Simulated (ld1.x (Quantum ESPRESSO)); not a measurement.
Before and after: TM potential for uranium

```json
{"Element": "uranium", "Generator": "ld1.x (Quantum ESPRESSO) 7.5", "Type": "norm-conserving Troullier–Martins (Kleinman–Bylander form)", "Functional": "PBE", "Relativity": "scalar-relativistic", "Frozen core": "[Rn]", "Valence charge": "6", "Reference configuration": "5f3 6d1 7s1.75 7p0.25", "Partial waves": "7s (bound): rc 3.25 bohr; 7p (bound): rc 4.15 bohr; 5f (bound): rc 1.15 bohr; 6d (bound): rc 3.70 bohr", "Local potential": "the d channel", "Core correction": "a·sin(br)/r model core inside 0.60 bohr"}
```

All-electron outer shells of the reference configuration (PBE, scalar-relativistic, ld1.x):

```
shell  level (eV)  outermost node (bohr)  outermost maximum (bohr)
   6s      -48.23                   0.78                      1.35
   6p      -23.60                   0.89                      1.61
   7s       -4.46                   1.75                      3.46
   5f       -3.70                   0.44                      1.05
   6d       -2.61                   1.07                      2.41
   7p       -1.33                   2.21                      4.97
```

Change: wave 5f (bound): rc 1.15 bohr becomes 5f (bound): rc 1.52 bohr.

Cutoffs: the cutoffs (Ry, on a coarse ladder) from which the occupation-weighted sum of valence levels, in a spherical-Bessel basis at the reference potential, stays within 10 and 1 mRy of its value at 400 Ry; they do not see the model core or the augmentation charge, which bear on the density cutoff. Errors are all-electron minus pseudo energies relative to the spin-unpolarised reference configuration.

**Question.** What does the change do?

**Answer.** The potential gets softer (140 Ry and 160 Ry → 100 Ry and 110 Ry); both files keep a bound ghost (s); the number of tests with a reliable result goes from 7 to 5; the errors of the 5 common tests hardly move. A larger radius leaves more room for a smooth pseudo-wave, so fewer plane waves are needed.

| quantity | base | changed |
| --- | --- | --- |
| cutoff, loose | 140 Ry | 100 Ry |
| cutoff, tight | 160 Ry | 110 Ry |
| loose cutoff by channel (10 mRy a level) | s 6 Ry, p 6 Ry, f 120 Ry, d 8 Ry | s 6 Ry, p 6 Ry, f 90 Ry, d 8 Ry |
| bound ghosts | s | s |
| tests with a reliable result | 7 of 7 | 5 of 7 |
| error for 5f3 6d1 7s2 7p0, meV [ΔE -0.78 eV] | -0.3 | -0.3 |
| error for 5f3 6d1 7s1 7p0, meV [ΔE 5.93 eV] | -11 | -11 |
| error for 5f3 6d1 7s0 7p0, meV [ΔE 17.98 eV] | -59 | -59 |
| error for 5f2 6d0 7s0 7p0, meV [ΔE 68.80 eV] | -1783 | -1776 |
| error for 5f3 6d1 7s1 7p1, meV [ΔE 2.41 eV] | -4.3 | -4.3 |
| s: phases at 4.52 bohr within 0.05 rad from the reference energy up to (Ry; the scan ends near 5) | 1.2 | 1.2 |
| p: phases at 4.52 bohr within 0.05 rad from the reference energy up to (Ry; the scan ends near 5) | 0.0 | 0.0 |
| d: phases at 4.52 bohr within 0.05 rad from the reference energy up to (Ry; the scan ends near 5) | 0.8 | 0.8 |
| f: phases at 4.52 bohr within 0.05 rad from the reference energy up to (Ry; the scan ends near 5) | 0.6 | 0.6 |

 A true bound ghost makes a file unfit for plane-wave use even where its test errors are small: the radial tests pick states by their node count and pass the ghost by.

The phases are scanned on a grid, which can step over a narrow ghost, so a range of agreement may be shorter than given.

Cost: two timed runs behind this took 1.9 s of wall time each, on one thread (processor not recorded).
